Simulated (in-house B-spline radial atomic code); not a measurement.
# Pa4+: [Rn] 10p1 (an excited or competing configuration)

Method: Dirac-Hartree-Fock, average of configuration, Fermi nucleus of rms radius 5.69952 fm. Calculated with a radial B-spline atomic code at the basis-set limit.

Screening seen three ways: the hydrogenic charge with the same mean radius, Z_r = [3n² - l(l+1)]/(2<r>), the one with the same energy, Z_e = n√(-2ε), and Slater's rules. Values are occupation-weighted means over j. An effective charge above Z reflects the relativistic contraction of the inner shells.

| shell | electrons | ε (eV) | <r> (bohr) | Z_r | Z_e | Slater |
| --- | --- | --- | --- | --- | --- | --- |
| 1s | 2 | -113460 | 0.01388 | 108.08 | 91.32 | 90.70 |
| 2s | 2 | -21333 | 0.05748 | 104.39 | 79.19 | 86.85 |
| 2p | 6 | -18117 | 0.05337 | 93.68 | 72.98 | 86.85 |
| 3s | 2 | -5487.8 | 0.1495 | 90.33 | 60.25 | 79.75 |
| 3p | 6 | -4565.6 | 0.1527 | 81.88 | 54.96 | 79.75 |
| 3d | 10 | -3612.4 | 0.1404 | 74.81 | 48.88 | 69.85 |
| 4s | 2 | -1472.6 | 0.3255 | 73.74 | 41.61 | 63.25 |
| 4p | 6 | -1162.2 | 0.3474 | 66.20 | 36.97 | 63.25 |
| 4d | 10 | -802.5 | 0.3631 | 57.83 | 30.72 | 51.85 |
| 4f | 14 | -435.89 | 0.3619 | 49.73 | 22.64 | 40.45 |
| 5s | 2 | -379.31 | 0.6854 | 54.71 | 26.40 | 33.35 |
| 5p | 6 | -279.59 | 0.7631 | 47.83 | 22.67 | 33.35 |
| 5d | 10 | -157.88 | 0.8996 | 38.35 | 17.03 | 19.85 |
| 6s | 2 | -103.38 | 1.476 | 36.60 | 16.54 | 13.25 |
| 6p | 6 | -73.903 | 1.713 | 30.95 | 13.98 | 13.25 |
| 10p | 1 | -7.8179 | 12.95 | 11.50 | 7.58 | 5.00 |

The least bound orbital is 10p3/2 at -7.719 eV, and it is also the most diffuse (<r> = 13.11 bohr).

Spin-orbit splittings of the orbital energies (j = l + 1/2 above j = l - 1/2 when positive): 2p 3629 eV, 3p 842.6 eV, 3d 170.6 eV, 4p 221.3 eV, 4d 41.12 eV, 4f 10.46 eV, 5p 51.59 eV, 5d 7.882 eV, 6p 10.58 eV, 10p 0.2957 eV.

For the 1s electron the small component carries 12.4 % of the norm, the zero-frequency Breit interaction raises the level by 491.8 eV, self-energy by 334.9 eV, and vacuum polarisation lowers it by 82.2 eV.

The density falls to 0.001 bohr⁻³ at 3.367 bohr; Σ<r²> = 230.38 bohr² gives, by the non-relativistic formula and without the paramagnetism of open shells, a Langevin diamagnetic susceptibility of -182.5×10⁻⁶ cm³/mol.

The calculation behind this needed 2.9 s on one thread (processor not recorded).
